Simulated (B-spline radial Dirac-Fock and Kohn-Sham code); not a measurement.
Magnetic form factor of the 5f shell of Cf⁺

System: californium as Cf⁺, [Rn] 5f10 7s1.

Level of theory: relativistic Hartree-Fock (Dirac-Fock) wave functions, averaged over the configuration; a radial atomic solver. ⟨j_K⟩ is the integral of the 5f radial density with the spherical Bessel function j_K(4πsr), s = sin θ/λ.

```
s (Å⁻¹)     ⟨j0⟩     ⟨j2⟩    ⟨j4⟩    ⟨j6⟩
      0   1.0000   0.0000  0.0000  0.0000
   0.05   0.9695   0.0121  0.0001  0.0000
    0.1   0.8852   0.0443  0.0011  0.0000
   0.15   0.7646   0.0872  0.0048  0.0002
    0.2   0.6279   0.1305  0.0122  0.0010
   0.25   0.4920   0.1669  0.0231  0.0027
    0.3   0.3678   0.1924  0.0364  0.0057
   0.35   0.2614   0.2063  0.0508  0.0099
    0.4   0.1748   0.2094  0.0649  0.0151
   0.45   0.1074   0.2035  0.0776  0.0211
    0.5   0.0574   0.1910  0.0881  0.0276
    0.6  -0.0007   0.1539  0.1015  0.0405
    0.7  -0.0205   0.1120  0.1046  0.0517
    0.8  -0.0194   0.0737  0.0992  0.0596
    0.9  -0.0092   0.0431  0.0880  0.0639
      1   0.0027   0.0211  0.0739  0.0647
    1.1   0.0130   0.0070  0.0589  0.0625
    1.2   0.0200  -0.0008  0.0446  0.0580
    1.4   0.0248  -0.0040  0.0216  0.0451
    1.6   0.0213   0.0004  0.0074  0.0311
```

Radial moments of the shell: ⟨r²⟩ = 1.689, ⟨r⁴⟩ = 6.460, ⟨r⁶⟩ = 52.93 in powers of bohr.

Values without a named source are computed, but for edge energies of neutral atoms, which are taken from tables.
